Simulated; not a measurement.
Reactions of `CN[Si](O)(F)Cl`.

Gas-phase electronic energies from the program, PBE0-D4/def2-TZVP geometries. CCSD(T)/CBS adds triple-zeta CCSD(T) − MP2 to the extrapolated MP2 energy (def2 sets, frozen cores). This one scheme is used for every species, atoms too. DFT in def2-TZVPP. No spin–orbit coupling; open shells (•) take unrestricted orbitals. Spin–orbit coupling would lower the free atoms: a little for C, Cl, F, O, Si. For Br outer-core shells are correlated without core-valence functions, so the limit isn't a true one: a few kJ/mol of doubt a bond, and 10 to 20 or more in all where bonds break to atoms. Scalar relativity is left out up to krypton. One conformer a species, not always the lowest.

```json
{"reaction": "`CN[Si](O)(F)Cl` → `CO[Si](N)(F)Cl`", "PBE0-D4 (eV)": "0.15", "B2PLYP (eV)": "0.12", "CCSD(T)/CBS(def2) (eV)": "0.15"}
{"reaction": "`CN[Si](O)(F)Cl` + HCl → `O[Si](F)(Cl)Cl` + CH₃NH₂", "PBE0-D4 (eV)": "-0.23", "B2PLYP (eV)": "-0.22", "CCSD(T)/CBS(def2) (eV)": "-0.20"}
{"reaction": "`CN[Si](O)(F)Cl` + `CB(S)Br` → `CSB(C)Br` + `N[Si](O)(F)Cl`", "PBE0-D4 (eV)": "-0.40", "B2PLYP (eV)": "-0.39", "CCSD(T)/CBS(def2) (eV)": "-0.43"}
{"reaction": "`CN[Si](O)(F)Cl` + `C=N` → `C=N[Si](O)(F)Cl` + CH₃NH₂", "PBE0-D4 (eV)": "0.23", "B2PLYP (eV)": "0.22", "CCSD(T)/CBS(def2) (eV)": "0.25"}
{"reaction": "`CN[Si](O)(F)Cl` → C• + Cl• + F• + 5 H• + N• + O• + Si•", "PBE0-D4 (eV)": "44.48", "B2PLYP (eV)": "44.14", "CCSD(T)/CBS(def2) (eV)": "44.84"}
```

Largest T1 diagnostic: 0.012, for `C=N[Si](O)(F)Cl`.

Wall times of runs on species here (2 to 11 atoms): PBE0-D4/def2-TZVPP single point (10 runs), 0.2 to 5.5 s each on 2 to 4 threads; CCSD(T)/def2-TZVPP single point (10 runs), 0.25 s to 4.9 min each on 2 to 4 threads, plus one NVIDIA H100 GPU for one of the runs. They ran on various AMD EPYC and Arm Neoverse processors (where recorded). Some hosts and some GPUs were shared, so the times are rough. The program was a development build.
